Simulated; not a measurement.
RuCp(C5H4tBu) (C14H18Ru), relaxed as a singlet with RKS r2SCAN-D4/def2-SVP, starting from the GFN2-xTB geometry. Force threshold 0.03 eV/Å.

In the def2 sets Ru takes a core potential; there is no spin–orbit coupling. Another isomer (singlet) lies 0.33 eV lower at PBE0-D4/def2-TZVP; other spin states weren't run for this one.

Start:

Cartesian coordinates in Å:
```
C 2.7741 1.2635 1.9022
C 1.6186 2.0912 1.8518
C 1.3173 2.3430 0.4831
C 2.2848 1.6669 -0.3108
C 3.1839 0.9979 0.5668
C -0.6342 -0.8756 -0.0030
C -1.6114 -0.4381 -1.0721
C -0.8562 0.1762 -2.2566
C -2.5934 0.6004 -0.5219
C -2.3891 -1.6766 -1.5418
C -0.7964 -0.7624 1.4118
C 0.2487 -1.4898 2.0490
C 1.0693 -2.0546 1.0362
C 0.5312 -1.6733 -0.2247
Ru 1.1512 0.1552 0.8673
H 3.3245 1.0002 2.7960
H 1.1489 2.5725 2.7000
H 0.5837 3.0516 0.1199
H 2.4092 1.7694 -1.3811
H 4.1013 0.5045 0.2731
H -1.5572 0.5149 -3.0169
H -0.1850 -0.5476 -2.7109
H -0.2687 1.0287 -1.9191
H -3.2267 0.1676 0.2488
H -2.0529 1.4445 -0.0975
H -3.2351 0.9659 -1.3206
H -1.7129 -2.4159 -1.9653
H -3.1170 -1.3974 -2.3006
H -2.9154 -2.1339 -0.7064
H -1.6463 -0.3302 1.9223
H 0.3178 -1.6954 3.1095
H 1.8707 -2.7651 1.1923
H 0.8628 -2.0580 -1.1805
```

```tsv
step	energy (eV)	largest force component (eV/Å)	SCF passes
1	-17377.6660	0.491	24
2	-17377.9543	0.386	22
3	-17377.9789	0.085	23
4	-17377.9816	0.024	23
5	-17377.9852	0.079	22
6	-17377.9889	0.131	21
7	-17377.9922	0.128	22
8	-17377.9964	0.126	21
9	-17377.9998	0.139	23
10	-17378.0027	0.087	23
11	-17378.0051	0.035	22
12	-17378.0053	0.095	21
13	-17378.0069	0.028	22
```

Force components are those of the run's own axes.

End:

Cartesian coordinates in Å:
```
C 2.3850 1.3921 2.0826
C 1.2351 2.1241 1.6306
C 1.2887 2.1926 0.1970
C 2.4680 1.4975 -0.2373
C 3.1466 1.0046 0.9286
C -0.5533 -0.9128 -0.0553
C -1.5966 -0.3843 -1.0234
C -0.9323 0.1301 -2.3075
C -2.4006 0.7535 -0.3813
C -2.5471 -1.5467 -1.3727
C -0.6507 -0.9403 1.3837
C 0.4841 -1.6448 1.9081
C 1.2933 -2.0638 0.8004
C 0.6563 -1.6165 -0.4050
Ru 1.1670 0.1042 0.8170
H 2.6395 1.1759 3.1214
H 0.4656 2.5661 2.2656
H 0.5720 2.7049 -0.4469
H 2.7994 1.3788 -1.2702
H 4.0817 0.4423 0.9364
H -1.6946 0.5251 -2.9992
H -0.3911 -0.6716 -2.8353
H -0.2128 0.9323 -2.0791
H -2.9635 0.4064 0.4999
H -1.7337 1.5699 -0.0604
H -3.1310 1.1582 -1.1009
H -1.9967 -2.3778 -1.8425
H -3.3294 -1.2120 -2.0745
H -3.0407 -1.9376 -0.4683
H -1.4520 -0.5033 1.9795
H 0.6912 -1.8324 2.9623
H 2.2255 -2.6266 0.8622
H 1.0274 -1.7880 -1.4157
```

By distances, no bond broke or formed. The bond that changes most is C6–Ru15, from 2.24 to 2.18 Å (atoms count from 1).

The force fell under the threshold at step 4, but the optimiser went on and released 0.025 eV more. No frequencies were taken in this run, so the end may be a saddle point.

Hardware: 2 threads of AMD EPYC 7R13 on a shared host and a share (18 GiB) of an NVIDIA H100 80GB HBM3. Wall time 49 s, peak host memory 1 GiB.
